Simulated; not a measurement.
Consider the ligand exchange at the Si–C bond: `[SiH3]/C=C\CCl` + `[OH][Al]([SH])[SH]` → `[SiH3][O][Al]([SH])[SH]` + `C=CCCl`.

Program: an electronic-structure code. Geometries: PBE0-D4/def2-TZVP. ΔE: electronic, gas phase. CBS: MP2 limit from def2 TZ/QZ plus the TZ coupled-cluster correction, frozen cores. One conformer a species, not always the lowest.

```
                  species  CCSD(T)/CBS(def2) energy (Eh)
         `[SiH3]/C=C\CCl`                     -867.19875
     `[OH][Al]([SH])[SH]`                    -1114.69923
`[SiH3][O][Al]([SH])[SH]`                    -1405.02110
                 `C=CCCl`                     -576.92074
```

(1) Work out ΔE.

Largest T1 diagnostic among the species: 0.012.

## Answers

(1) ΔE = (-1405.02110) + (-576.92074) − (-867.19875) − (-1114.69923) = -0.04386 Eh = -27.5 kcal/mol.

From BLYP to BHLYP (50 % exact exchange), in def2-TZVPP and without D4, ΔE moves by −3.3 kcal/mol. In def2-TZVPP, CCSD(T) changes the Hartree–Fock value by +6.4 kcal/mol (the triples alone add +1.0 kcal/mol) and MP2 changes it by +6.4 kcal/mol.

Wall times of runs on species here (7 to 12 atoms): PBE0-D4/def2-TZVPP single point (4 runs), 1.6 to 4.3 s each; PBE0-D4/def2-TZVP vibrational analysis (4 runs), 64 s to 3.3 min each. They ran on 2 to 4 threads of Arm Neoverse V1 or Arm Neoverse V2 (where recorded). Some hosts were shared, and the program was a development build.
